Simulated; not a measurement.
Reactions of AsH4NS (`N[AsH]S`).

Program: an electronic-structure code. Geometries: PBE0-D4/def2-TZVP. ΔE: electronic, gas phase. CCSD(T)/CBS is the MP2 limit (def2-TZVPP, def2-QZVPP) plus CCSD(T) − MP2 in def2-TZVPP, frozen cores. This one scheme is used for every species. Functionals use def2-TZVPP. B3LYP here is the variant with VWN-RPA as its local correlation; programs differ in this. Elements past krypton have def2 core potentials. For As, I, Mg, Te outer-core shells are correlated without core-valence functions, which leaves a few kJ/mol of doubt a bond. Scalar relativity is left out up to krypton. One conformer a species, not always the lowest. Close contacts that the SMILES don't draw, and that count in the energies: S···Al 2.56 Å in `[CH3][AlH][O]CS`; Te···Al 2.86 Å in `[CH3][AlH][CH2][TeH]`; S···Al 2.50 Å in `[CH3][AlH][CH2]S`.

```json
{"reaction": "`N[AsH]S` + `C[CH2][Mg][F]` → `CC[AsH]N` + `[F][Mg][SH]`", "B3LYP-D4 (eV)": "-1.02", "MP2/CBS(def2) (eV)": "-1.14", "r2SCAN-D4 (eV)": "-1.10", "ωB97X-V (eV)": "-1.13"}
{"reaction": "`N[AsH]S` + H₂Te → `N[AsH][TeH]` + H₂S", "B3LYP-D4 (eV)": "-0.37", "MP2/CBS(def2) (eV)": "-0.42", "r2SCAN-D4 (eV)": "-0.36", "ωB97X-V (eV)": "-0.30"}
{"reaction": "`N[AsH]S` + `B[SiH2]N` → `B[AsH]N` + `N[SiH2]S`", "B3LYP-D4 (eV)": "-0.72", "MP2/CBS(def2) (eV)": "-0.89", "r2SCAN-D4 (eV)": "-0.82", "ωB97X-V (eV)": "-0.76"}
{"reaction": "`N[AsH]S` + `C=C(I)NC` → `CN[AsH]N` + `C=C(S)I`", "B3LYP-D4 (eV)": "0.80", "MP2/CBS(def2) (eV)": "0.71", "r2SCAN-D4 (eV)": "0.83", "ωB97X-V (eV)": "0.77"}
{"reaction": "`N[AsH]S` + `CC` → `CC[AsH]N` + H₂S", "B3LYP-D4 (eV)": "0.63", "MP2/CBS(def2) (eV)": "0.54", "r2SCAN-D4 (eV)": "0.63", "ωB97X-V (eV)": "0.56"}
{"reaction": "`N[AsH]S` + `[CH3][AlH][O]C[SiH3]` → `N[AsH][SiH3]` + `[CH3][AlH][O]CS`", "B3LYP-D4 (eV)": "0.19", "MP2/CBS(def2) (eV)": "0.12", "r2SCAN-D4 (eV)": "0.04", "ωB97X-V (eV)": "0.11"}
{"reaction": "`N[AsH]S` + `[CH3][AlH][CH2][TeH]` → `N[AsH][TeH]` + `[CH3][AlH][CH2]S`", "B3LYP-D4 (eV)": "-0.13", "MP2/CBS(def2) (eV)": "-0.02", "r2SCAN-D4 (eV)": "-0.14", "ωB97X-V (eV)": "-0.10"}
{"reaction": "`N[AsH]S` + H₂O → `N[AsH]O` + H₂S", "B3LYP-D4 (eV)": "0.23", "MP2/CBS(def2) (eV)": "0.30", "r2SCAN-D4 (eV)": "0.23", "ωB97X-V (eV)": "0.16"}
{"reaction": "`N[AsH]S` + CH₃NH₂ → `CN[AsH]N` + H₂S", "B3LYP-D4 (eV)": "0.53", "MP2/CBS(def2) (eV)": "0.51", "r2SCAN-D4 (eV)": "0.54", "ωB97X-V (eV)": "0.48"}
{"reaction": "`N[AsH]S` + SiH₄ → `N[AsH][SiH3]` + H₂S", "B3LYP-D4 (eV)": "0.13", "MP2/CBS(def2) (eV)": "0.11", "r2SCAN-D4 (eV)": "0.11", "ωB97X-V (eV)": "0.10"}
```

Task: Give the CCSD(T)/CBS values in the same order. (Best estimate.)

Result: The calculation gave: -1.13, -0.38, -0.83, 0.70, 0.52, 0.11, -0.03, 0.26, 0.48, 0.08 eV.

Largest T1 diagnostic: 0.014, for `B[AsH]N`.

Wall times of runs on species here (3 to 14 atoms): PBE0-D4/def2-TZVPP single point (23 runs), 0.2 to 7.5 s each; r2SCAN-D4/def2-TZVPP single point (23 runs), 0.45 to 11 s each; wB97X-V/def2-TZVPP single point (23 runs), 0.45 to 17 s each; MP2/def2-QZVPP single point (17 runs), 4.9 to 45 s each; PBE0-D4/def2-TZVP relaxation (23 runs), 0.6 s to 3.6 min each; PBE0-D4/def2-TZVP vibrational analysis (19 runs), 0.8 s to 3.6 min each. They ran on 2 to 4 threads of various Arm Neoverse and Intel Xeon processors (where recorded). Some hosts were shared with other jobs. The program was a development build.
